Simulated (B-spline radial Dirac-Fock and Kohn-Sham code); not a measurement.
## X-ray scattering factor of O²⁺

System: the O²⁺ ion, [He] 2s2 2p2, inside a Watson sphere of charge -2 and radius 2.7 Å (a model of the Madelung potential; inside it an electron's potential energy is raised by 10.7 eV).

Method: Dirac-Fock orbitals of the configuration average with a finite nucleus. Computed with a radial B-spline solver. f₀ is the Fourier transform of the spherical electron density, S the Waller-Hartree incoherent function, and s = sin θ/λ. The electron scattering factor follows from the Mott-Bethe formula f_e = 0.023934 Å⁻¹·(Z − f₀)/s².

| s (Å⁻¹) | f₀ | S | f_e (Å) |
| --- | --- | --- | --- |
| 0 | 6.000 | 0.000 | – |
| 0.05 | 5.908 | 0.135 | 20.030 |
| 0.1 | 5.645 | 0.509 | 5.637 |
| 0.15 | 5.249 | 1.046 | 2.926 |
| 0.2 | 4.771 | 1.652 | 1.932 |
| 0.25 | 4.262 | 2.244 | 1.432 |
| 0.3 | 3.766 | 2.769 | 1.126 |
| 0.35 | 3.313 | 3.202 | 0.916 |
| 0.4 | 2.920 | 3.543 | 0.760 |
| 0.45 | 2.592 | 3.805 | 0.639 |
| 0.5 | 2.325 | 4.004 | 0.543 |
| 0.6 | 1.947 | 4.283 | 0.402 |
| 0.7 | 1.716 | 4.477 | 0.307 |
| 0.8 | 1.569 | 4.635 | 0.241 |
| 0.9 | 1.465 | 4.778 | 0.193 |
| 1 | 1.381 | 4.912 | 0.158 |
| 1.1 | 1.304 | 5.039 | 0.132 |
| 1.2 | 1.229 | 5.158 | 0.113 |
| 1.4 | 1.081 | 5.366 | 0.084 |
| 1.6 | 0.937 | 5.534 | 0.066 |
| 1.8 | 0.803 | 5.663 | 0.053 |
| 2 | 0.683 | 5.759 | 0.044 |
| 2.5 | 0.449 | 5.897 | 0.029 |
| 3 | 0.297 | 5.955 | 0.020 |
| 3.5 | 0.199 | 5.980 | 0.015 |
| 4 | 0.136 | 5.991 | 0.012 |
| 5 | 0.068 | 5.998 | 0.008 |
| 6 | 0.037 | 5.999 | 0.005 |

f₀ starts at the number of electrons, 6, and has fallen to half at s ≈ 0.39 Å⁻¹. The sum of ⟨r²⟩ over the electrons is 5.071 bohr². For an ion f_e diverges as s goes to zero, because of the net charge.
